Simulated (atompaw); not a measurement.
# Kr (Z = 36): PAW (atompaw) pseudisation with PBE, scalar-relativistic reference atom.

- Element: Kr
- Generator: atompaw 4.2.0.5
- Type: PAW
- Functional: PBE
- Relativity: scalar-relativistic
- Frozen core: [Ar] 3d10
- Valence charge: 8
- Reference configuration: 4s2 4p6
- Partial waves: 4s (bound): rc 1.65 bohr; 4s channel at -1.25 Ry: rc 1.30 bohr; 4p (bound): rc 1.65 bohr; 4p channel at 1.8 Ry: rc 1.65 bohr; 4d channel at 0.4 Ry: rc 1.65 bohr
- Local potential: vpsmatchnc scheme with l = 3 at 0 Ry, radius 1.55 bohr
- Core correction: smooth core density matched at 1.65 bohr
- Augmentation charge: sinc compensation charge, radius 1.40 bohr; PAW radius 1.65 bohr; waves and projectors: custom polynom2 7 10 vanderbiltortho

All-electron outer shells of the reference configuration (PBE, scalar-relativistic, ld1.x):

```json
{"shell": "3p", "level (eV)": "-195.19", "outermost node (bohr)": "0.20", "outermost maximum (bohr)": "0.46"}
{"shell": "3d", "level (eV)": "-81.40", "outermost node (bohr)": "–", "outermost maximum (bohr)": "0.41"}
{"shell": "4s", "level (eV)": "-23.05", "outermost node (bohr)": "0.64", "outermost maximum (bohr)": "1.34"}
{"shell": "4p", "level (eV)": "-9.25", "outermost node (bohr)": "0.67", "outermost maximum (bohr)": "1.55"}
```

(1) Is a potential produced?

## Answers

(1) No. atompaw 4.2.0.5 stopped with "atompaw: The overlap operator has at least one negative eigenvalue!": the overlap operator built from these waves and projectors is not positive definite.

The atompaw run behind this lasted 3.3 s of wall time on one thread (processor not recorded).
